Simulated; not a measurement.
`[CH3][GeH2][Se]C` + `[F][GaH][F]` → `C[Se][Ga]([F])[F]` + `[CH3][GeH3]`  (formal exchange of groups at the Se–Ge bond)

Program: an electronic-structure code. Geometries: PBE0-D4/def2-TZVP. ΔE: electronic, gas phase. CBS: MP2 limit from def2 TZ/QZ plus the TZ coupled-cluster correction, frozen cores. DFT in def2-TZVPP. HSE06 is defined as in plane-wave codes. For Ga, Ge, Se outer-core shells are correlated without core-valence functions, which leaves a few kJ/mol of doubt a bond. Scalar relativity is left out up to krypton. Each species was taken in one conformer, which may not be the lowest.

`[CH3][GeH2][Se]C`:

```xyz
12

C     0.543    1.736    0.333
Ge    0.966    0.249   -0.858
Se   -0.959   -0.994   -1.388
C    -1.301   -1.674    0.414
H     0.125    1.365    1.269
H     1.447    2.306    0.557
H    -0.186    2.394   -0.142
H     1.987   -0.693   -0.187
H     1.517    0.748   -2.204
H    -2.157   -2.341    0.334
H    -0.440   -2.234    0.776
H    -1.542   -0.860    1.095
```

`[F][GaH][F]`:

Z-matrix (Å, degrees):
```
Ga
F 1 1.740
F 1 1.740 2 111.9
H 1 1.536 2 124.0 3 180.0
```

`C[Se][Ga]([F])[F]`:

```xyz
8

C    -0.202   -1.216    0.771
Se   -1.110   -0.488   -0.813
Ga    0.140    1.410   -1.005
F     1.410    1.776    0.137
F    -0.063    2.611   -2.247
H    -0.200   -0.490    1.578
H    -0.786   -2.089    1.058
H     0.812   -1.514    0.519
```

`[CH3][GeH3]`:

```xyz
8

C    -0.426    0.857    0.397
Ge    0.377   -0.758   -0.351
H     0.323    1.643    0.491
H    -1.229    1.214   -0.249
H    -0.840    0.650    1.385
H     0.967   -0.469   -1.744
H    -0.679   -1.869   -0.489
H     1.507   -1.268    0.561
```

Problem. Is it downhill or uphill in electronic energy at CCSD(T)/CBS, and by how much? (An estimate is asked.)

Solution. Computed: Downhill: ΔE = -8.3 kcal/mol.

Problem. What do these levels give: PBE0-D4, r2SCANh-D4, HSE06-D4, ωB97M-V, PBE-QIDH, PBE0, HSE06, MP2/def2-SVP, CCSD(T)/def2-SVP, CCSD/def2-TZVPP, HF/CBS(def2), CCSD/CBS(def2)? (An estimate is asked.)

Solution. Computed: PBE0-D4 -8.1, r2SCANh-D4 -8.6, HSE06-D4 -8.1, ωB97M-V -7.5, PBE-QIDH -8.1, PBE0 -8.6, HSE06 -8.5, MP2/def2-SVP -9.7, CCSD(T)/def2-SVP -10.3, CCSD/def2-TZVPP -8.3, HF/CBS(def2) -8.9, CCSD/CBS(def2) -8.3 kcal/mol.

Problem. What do rigid-rotor, harmonic-oscillator terms from PBE0-D4/def2-TZVP frequencies (298.15 K, 1 bar) make of the CCSD(T)/CBS value? (Best estimate.)

Solution. Computed: ΔZPE = +0.4 kcal/mol, ΔH = -7.6 kcal/mol, ΔS = 11 J/(mol·K), ΔG = -8.4 kcal/mol. Modes under 50 cm⁻¹ make the entropy rough.

Largest T1 diagnostic among the species: 0.015.

In def2-TZVPP, CCSD(T) changes the Hartree–Fock value by +0.9 kcal/mol (the triples alone add +0.1 kcal/mol) and MP2 changes it by +1.6 kcal/mol. The D4 term adds +0.8 kcal/mol with B3LYP and +0.5 kcal/mol with PBE0; it sums over pairs of atoms, weighted by their polarisabilities, and B3LYP, whose exchange is more repulsive, gets the larger term. Leaving LDA and LC-ωPBE aside and taking each functional with its dispersion term where it has one, the values, not all of them listed here, spread over 1.2 kcal/mol, from r2SCAN-D4 to ωB97M-V.

B3LYP here is the variant with VWN-RPA as its local correlation; programs differ in this.

Wall times of runs on species here (4 to 12 atoms): CCSD(T)/def2-SVP single point (4 runs), 0.55 to 17 s each on 2 to 4 threads, plus one NVIDIA H100 GPU for one of the runs; LC-wPBE/def2-TZVPP single point (3 runs), 0.65 to 6.5 s each on 2 to 4 threads; r2SCAN-D4/def2-TZVPP single point (4 runs), 1.4 to 11 s each on 2 to 4 threads; B97M-V/def2-TZVPP single point (4 runs), 2 to 19 s each on 2 to 4 threads; CCSD(T)/def2-TZVPP single point (4 runs), 3.2 s to 5 min each on 2 to 4 threads, plus one NVIDIA H100 GPU for one of the runs; PBE0-D4/def2-TZVP vibrational analysis (4 runs), 9 s to 7.1 min each on 2 to 4 threads. They ran on Arm Neoverse V1 or Arm Neoverse V2 (where recorded). Some hosts and some GPUs were shared, and the program was a development build.
